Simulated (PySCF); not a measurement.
Isomers of C8H8FN, mass 137.064 u with the commonest isotopes. Computed with PySCF, PBE0-D3(BJ)/def2-SVP geometry optimisation, gas phase. One conformer each, none proved a minimum here; rigid rotors.

Question: Order these by rotational constant B, smallest first.
A. `[F:1][CH2:2]/[CH:3]=[N:4]/[c:5]1[cH:6][cH:7][cH:8][cH:9][cH:10]1` with F1–C2–C3–N4 178°, C3–N4–C5–C6 -42°
B. `[CH:1]#[C:2][C@@H:3]([CH3:4])[C@@H:5]([F:6])/[CH:7]=[CH:8]/[C:9]#[N:10]` with C2–C3–C5–F6 173°, C3–C5–C7–C8 -123°
C. `[CH3:1]/[N:2]=[CH:3]\[c:4]1[cH:5][cH:6][c:7]([F:8])[cH:9][cH:10]1` with N2–C3–C4–C5 -37°

Answer: A (578.3 MHz), C (734.5 MHz), B (758.0 MHz).

Question: Order these by rotational constant A, smallest first.
A. `[CH:1]#[C:2][C@@H:3]([CH3:4])[C@@H:5]([F:6])/[CH:7]=[CH:8]/[C:9]#[N:10]` with C2–C3–C5–F6 173°, C3–C5–C7–C8 -123°
B. `[F:1][CH2:2]/[CH:3]=[N:4]/[c:5]1[cH:6][cH:7][cH:8][cH:9][cH:10]1` with F1–C2–C3–N4 178°, C3–N4–C5–C6 -42°
C. `[CH3:1]/[N:2]=[CH:3]\[c:4]1[cH:5][cH:6][c:7]([F:8])[cH:9][cH:10]1` with N2–C3–C4–C5 -37°

Answer: A (1921 MHz), C (3656 MHz), B (4376 MHz).

Question: Order these by dipole moment, smallest first.
A. `[F:1][CH2:2]/[CH:3]=[N:4]/[c:5]1[cH:6][cH:7][cH:8][cH:9][cH:10]1` with F1–C2–C3–N4 178°, C3–N4–C5–C6 -42°
B. `[CH3:1]/[N:2]=[CH:3]\[c:4]1[cH:5][cH:6][c:7]([F:8])[cH:9][cH:10]1` with N2–C3–C4–C5 -37°
C. `[CH:1]#[C:2][C@@H:3]([CH3:4])[C@@H:5]([F:6])/[CH:7]=[CH:8]/[C:9]#[N:10]` with C2–C3–C5–F6 173°, C3–C5–C7–C8 -123°

Answer: A (0.70 D), B (0.89 D), C (4.25 D).

```
                       SMILES  point group  Ia (u·Å²)  Ib (u·Å²)  Ic (u·Å²)      κ  μa (D)  μb (D)  μc (D)
              FC/C=N/c1ccccc1           C1     115.49     873.96     964.24  -0.97    0.69    0.10    0.02
            C/N=C\c1ccc(F)cc1           C1     138.24     688.05     796.19  -0.93    0.74    0.49    0.11
C#C[C@@H](C)[C@@H](F)/C=C/C#N           C1     263.07     666.70     795.10  -0.81    4.13    0.75    0.60
```

Time and hardware: 3 timed runs behind this (PBE0-D3(BJ)/def2-SVP geometry optimisation; inputs of 18 atoms) took 74 s to 3.4 min of wall time each, on one thread of Arm Neoverse V2 (where recorded). Some hosts were shared with other jobs, which can slow a run.
